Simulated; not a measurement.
`[SiH3]B(Cl)Cl` + `OCF` → `OC(F)B([SiH3])Cl` + HCl  (formal exchange of groups at a B–Cl bond)

Isolated molecules relaxed with PBE0-D4/def2-TZVP; ΔE leaves out vibrations. CCSD(T)/CBS adds triple-zeta CCSD(T) − MP2 to the extrapolated MP2 energy (def2 sets, frozen cores). This one scheme is used for every species. DFT in def2-TZVPP. Each species was taken in one conformer, which may not be the lowest.

`[SiH3]B(Cl)Cl`:

Z-matrix (Å, degrees):
```
Si
B 1 2.020
H 1 1.488 2 108.8
H 1 1.488 2 108.8 3 117.9
H 1 1.485 2 111.9 3 -121.0
Cl 2 1.745 1 119.4 3 -59.1
Cl 2 1.743 1 122.1 3 120.9
```

`OCF`:

```xyz
6

O    -1.042   -0.172    0.236
C     0.293    0.118    0.140
F     0.549    0.925   -0.952
H    -1.289   -0.771   -0.474
H     0.917   -0.775    0.014
H     0.572    0.673    1.037
```

`OC(F)B([SiH3])Cl`:

```xyz
11

O    -1.502    0.888   -0.496
C    -0.642    1.065    0.562
F    -1.139    0.422    1.706
B     0.729    0.319    0.240
Si    0.770   -1.519   -0.596
Cl    2.207    1.148    0.635
H    -2.271    1.459   -0.394
H    -0.546    2.121    0.845
H    -0.484   -2.276   -0.354
H     0.947   -1.333   -2.064
H     1.930   -2.294   -0.083
```

HCl:

Cartesian coordinates in Å:
```
Cl -0.557 -0.313 -0.032
H 0.557 0.313 0.032
```

```csv
level,ΔE (kJ/mol)
PBE0-D4,104.3
HF/def2-QZVPP,108.9
```

Problem. What does CCSD(T)/CBS give? (An estimate is asked.)

Solution. The calculation gave: +101.7 kJ/mol. The listed levels differ from it by 2.6, 7.2 kJ/mol.

Largest T1 diagnostic among the species: 0.014.

The D4 term adds −4.4 kJ/mol with B3LYP and −2.8 kJ/mol with PBE0; it sums over pairs of atoms, weighted by their polarisabilities, and B3LYP, whose exchange is more repulsive, gets the larger term.

B3LYP here is the variant with VWN-RPA as its local correlation; programs differ in this.

CCSD(T)/CBS has its own doubt, a few kJ/mol and more with outer-core shells, so smaller differences from it don't rank the levels.

Wall-clock times of runs on species here (2 to 11 atoms): CCSD(T)/def2-QZVPP single point, 0.95 s on 2 threads; PBE0-D4/def2-TZVPP single point (4 runs), 0.2 to 4.9 s each on 2 to 4 threads; MP2/def2-QZVPP single point (3 runs), 4.3 to 36 s each on 2 to 4 threads; PBE0-D4/def2-TZVP relaxation (4 runs), 0.65 s to 2.3 min each on 2 to 4 threads; CCSD(T)/def2-TZVPP single point (4 runs), 0.25 s to 6.3 min each on 2 to 4 threads; PBE0-D4/def2-TZVP vibrational analysis (3 runs), 1.5 to 57 s each on 2 to 4 threads. The processor was Arm Neoverse V1 (where recorded). Some hosts were shared with other jobs. The program was a development build.
